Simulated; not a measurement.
CHF2 (SMILES F[CH]F), doublet, geometry from GFN2-xTB.

Input for the program:
Input:
```yaml
crystal:
  periodic: [false, false, false]
  atoms:
    - {symbol: F, position_ang: [-1.10051584, -0.21340797, -0.06171724]}
    - {symbol: C, position_ang: [0.01021269, 0.45066975, 0.22629569]}
    - {symbol: F, position_ang: [1.09079420, -0.25278206, -0.08219690]}
    - {symbol: H, position_ang: [0.02621860, 1.49169176, -0.06254685]}
basis:
  gaussian:
    orbitals: def2-SVP
hamiltonian:
  xc: blyp
magnetization: {spin_polarized: true, initial_magnetization: 1}
```

Question: What is the computed <S^2> (BLYP/def2-SVP)?

Answer: 0.751

Question: What is the computed number of basis functions (BLYP/def2-SVP)?

Answer: 47

Question: What is the computed total energy (BLYP/def2-SVP)?

Answer: -238.099424 Ha
